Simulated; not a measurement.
The radon ion Rn+ inside a hard spherical wall (all orbitals vanish at R), configuration held at [Hg] 6p5 and not refilled when levels cross. All-electron calculation, scalar-relativistic Kohn-Sham, PBEsol, spin-polarised, spherical densities, finite nucleus; open shells are filled with parallel spins first (spin-orbit coupling, left out, can overturn this in heavy ions); Fermi nuclear charge, rms radius 5.6915 fm. Program: a radial shooting solver on a logarithmic mesh with Libxc functionals. Eigenvalues in eV for spin up, with the zero of energy where the potential of the charges vanishes at infinity; a dash marks a level that is unbound or too diffuse for the functional's potential to be trusted. A positive occupied level is held by the wall or, in an anion where self-interaction has pushed it up, behind a barrier. The pressure on the wall is -dE/dV.

R (bohr) = free: E (hartree) -23540.9144; kinetic (hartree) 26971.739; e(5p) -137.18; e(5d) -55.681; e(6s) -31.088; e(6p) -16.286; e(7s, empty) -5.699; e(6d, empty) -; pressure (GPa) 0
R (bohr) = 12: E (hartree) -23540.9144; kinetic (hartree) 26971.739; e(5p) -137.18; e(5d) -55.681; e(6s) -31.088; e(6p) -16.286; e(7s, empty) -5.688; e(6d, empty) -3.968; pressure (GPa) < 0.0001
R (bohr) = 7: E (hartree) -23540.9129; kinetic (hartree) 26971.757; e(5p) -137.11; e(5d) -55.614; e(6s) -31.032; e(6p) -16.231; e(7s, empty) -4.549; e(6d, empty) -3.284; pressure (GPa) 0.134
R (bohr) = 6: E (hartree) -23540.9049; kinetic (hartree) 26971.834; e(5p) -136.86; e(5d) -55.375; e(6s) -30.834; e(6p) -16.028; e(7s, empty) -2.831; e(6d, empty) -2.369; pressure (GPa) 1.13
R (bohr) = 5: E (hartree) -23540.8559; kinetic (hartree) 26972.209; e(5p) -135.90; e(5d) -54.440; e(6s) -30.081; e(6p) -15.182; e(7s, empty) 1.758; e(6d, empty) 0.009; pressure (GPa) 9.82
R (bohr) = 3: E (hartree) -23538.6183; kinetic (hartree) 26983.319; e(5p) -121.74; e(5d) -41.172; e(6s) -17.031; e(6p) 2.511; e(7s, empty) 61.977; e(6d, empty) 31.431; pressure (GPa) 1170
R (bohr) = 2: E (hartree) -23520.6016; kinetic (hartree) 27054.905; e(5p) -79.938; e(5d) 0.160; e(6s) 49.890; e(6p) 89.896; e(7s, empty) 275.62; e(6d, empty) 150.44; pressure (GPa) 29500
R (bohr) = 1.5: E (hartree) -23462.1488; kinetic (hartree) 27252.782; e(5p) -6.112; e(5d) 85.498; e(6s) 228.49; e(6p) 300.59; e(7s, empty) 695.94; e(6d, empty) 393.49; pressure (GPa) 243000

Run times: 8 timed runs behind this needed 0.28 to 0.34 s of wall time each (median 0.31 s), on one thread (processor not recorded).
